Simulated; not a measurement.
The numbers below are computed, except where a source is named.
Os3+, configuration [Xe] 4f14 5d5.

Code: a radial shooting solver on a logarithmic mesh with Libxc functionals. Model: Dirac Kohn-Sham, exchange-only B88, spin-unpolarised, spherical densities, finite nucleus; open shells fill j = l - 1/2 first; Fermi nuclear charge, rms radius 5.4126 fm.

Energy parts (eV):
part                   energy
total              -470039.98
kinetic             533410.08
electron-nucleus  -1175526.74
Hartree             181244.01
exchange             -9167.34

Orbitals (lengths in bohr, moments of r in powers of bohr; r(max) is where P^2 peaks):
| orbital | occ. | eigenvalue (eV) | r(max) | small-component weight |
|---|---|---|---|---|
| 1s1/2 | 2 | -73771.94 | 0.01103 | 8.26e-02 |
| 2s1/2 | 2 | -12863.67 | 0.06360 | 1.88e-02 |
| 2p1/2 | 2 | -12320.65 | 0.04710 | 1.89e-02 |
| 2p3/2 | 4 | -10789.04 | 0.05415 | 1.69e-02 |
| 3s1/2 | 2 | -3015.401 | 0.1790 | 6.22e-03 |
| 3p1/2 | 2 | -2771.743 | 0.1674 | 6.17e-03 |
| 3p3/2 | 4 | -2437.761 | 0.1818 | 5.61e-03 |
| 3d3/2 | 4 | -2028.332 | 0.1421 | 5.50e-03 |
| 3d5/2 | 6 | -1955.976 | 0.1460 | 5.34e-03 |
| 4s1/2 | 2 | -658.9388 | 0.4053 | 2.07e-03 |
| 4p1/2 | 2 | -556.5742 | 0.4043 | 1.98e-03 |
| 4p3/2 | 4 | -478.0842 | 0.4344 | 1.77e-03 |
| 4d3/2 | 4 | -309.8324 | 0.4294 | 1.57e-03 |
| 4d5/2 | 6 | -295.2947 | 0.4388 | 1.51e-03 |
| 5s1/2 | 2 | -120.2180 | 0.9141 | 4.89e-04 |
| 5p1/2 | 2 | -88.5365 | 0.9733 | 4.12e-04 |
| 4f5/2 | 6 | -82.3449 | 0.4030 | 1.12e-03 |
| 4f7/2 | 8 | -79.5374 | 0.4078 | 1.10e-03 |
| 5p3/2 | 4 | -76.1521 | 1.055 | 3.52e-04 |
| 5d3/2 | 4 | -34.3153 | 1.307 | 1.94e-04 |
| 5d5/2 | 1 | -33.0675 | 1.344 | 1.83e-04 |

The highest occupied level is 5d5/2 at -33.068 eV. Summed over all electrons, <r^2> = 37.13 bohr^2, which gives a Langevin (diamagnetic) susceptibility term of -29.4 x 10^-6 cm^3/mol. The density falls to 0.001 e/bohr^3 at r = 3.41 bohr.

Cost: the run behind this took 0.21 s on one thread (processor not recorded).
